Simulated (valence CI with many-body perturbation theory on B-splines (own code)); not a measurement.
Values are calculated unless marked as measured or tabulated.
## Ladder of approximations for At⁷²⁺

Method: valence CI with perturbative core correlation (CI+MBPT): three valence electrons over a frozen Dirac-Fock core [Ne], radial functions for each j: 11 s, 11 p, 9 d, 7 f, 5 g, 2 h, 1 i, with the one-electron correlation potential Σ1 (screened to all orders), the two-electron term Σ2, the three-electron term Σ3, Breit, model QED; selected single and double excitations, second order for the rest (own B-spline code, finite nucleus).

The last digits are not significant, and no measured levels were compared; by estimate large intervals hold to a few tenths of a per cent, small ones and those within an open d or f shell to about a per cent.

Each rung adds one term. CI alone is the Dirac-Coulomb CI over the frozen core; QED comes last and gives the full result, which names the levels. Energies are above (3s^2 3p1/2) J=1/2 on the same rung, in eV.

Levels are named by their leading jj configuration (3d3/2^4 stands for four electrons in 3d with j = 3/2), which in mixed levels can hold well under half, so a name can repeat and another be missing. Letters in brackets count levels of one name in rising energy.

| Level | CI alone | + Σ1 | + Σ2 | + Σ3 | + Breit | Full |
| --- | --- | --- | --- | --- | --- | --- |
| (3s 3p1/2^2) J=1/2 | 212.3 | 212.0 | 211.9 | 211.9 | 219.1 | 211.5 |
| (3s^2 3p3/2) J=3/2 | 718.2 | 718.5 | 718.7 | 718.7 | 710.5 | 711.0 |
| (3s 3p1/2 3p3/2) J=3/2 [a] | 892.8 | 892.7 | 893.1 | 893.1 | 891.8 | 884.8 |
| (3s 3p1/2 3p3/2) J=5/2 | 916.5 | 916.4 | 916.6 | 916.6 | 914.1 | 907.1 |
| (3s 3p1/2 3p3/2) J=3/2 [b] | 938.9 | 938.8 | 938.8 | 938.9 | 935.3 | 929.7 |
| (3s 3p1/2 3p3/2) J=1/2 | 952.2 | 952.2 | 951.8 | 951.8 | 950.7 | 943.6 |
| (3s^2 3d3/2) J=3/2 | 1003.6 | 1003.6 | 1003.0 | 1002.9 | 995.5 | 992.7 |
| (3s 3p1/2 3d3/2) J=3/2 [a] | 1142.1 | 1141.8 | 1141.9 | 1141.9 | 1141.6 | 1131.5 |
| (3s^2 3d5/2) J=5/2 | 1149.4 | 1149.6 | 1149.3 | 1149.3 | 1136.3 | 1135.3 |
| (3p1/2^2 3p3/2) J=3/2 | 1159.0 | 1158.6 | 1158.4 | 1158.4 | 1160.3 | 1148.2 |
| (3s 3p1/2 3d3/2) J=5/2 | 1170.6 | 1170.3 | 1170.2 | 1170.2 | 1166.8 | 1158.0 |
| (3s 3p1/2 3d3/2) J=1/2 | 1202.3 | 1201.9 | 1201.4 | 1201.4 | 1199.4 | 1190.6 |
| (3s 3p1/2 3d3/2) J=3/2 [b] | 1213.9 | 1213.6 | 1213.0 | 1212.9 | 1211.7 | 1202.0 |
| (3s 3p1/2 3d5/2) J=5/2 [a] | 1328.3 | 1328.2 | 1328.1 | 1328.0 | 1322.0 | 1313.6 |
| (3s 3p1/2 3d5/2) J=7/2 | 1348.2 | 1348.1 | 1347.9 | 1347.8 | 1340.3 | 1331.9 |
| (3s 3p1/2 3d5/2) J=5/2 [b] | 1359.4 | 1359.3 | 1359.0 | 1358.9 | 1352.2 | 1343.8 |
| (3s 3p1/2 3d5/2) J=3/2 | 1363.1 | 1362.9 | 1362.5 | 1362.4 | 1357.0 | 1348.3 |
| (3p1/2^2 3d3/2) J=3/2 | 1404.4 | 1403.7 | 1403.3 | 1403.3 | 1408.1 | 1391.8 |
| (3p1/2^2 3d5/2) J=5/2 | 1583.1 | 1582.7 | 1582.0 | 1582.0 | 1582.7 | 1566.7 |

How does the ionisation energy move along the ladder, and which term matters most?

CI alone 9514.4, + Σ1 9515.7, + Σ2 9515.7, + Σ3 9515.6, + Breit 9498.8, + QED 9498.0 eV. The largest step is Breit, -16.8 eV. NIST lists 9500 ± 70 eV (theoretical).

Time and hardware: the run behind this took 85 s on one thread of Arm Neoverse V2. The host was shared, so the time is rough.
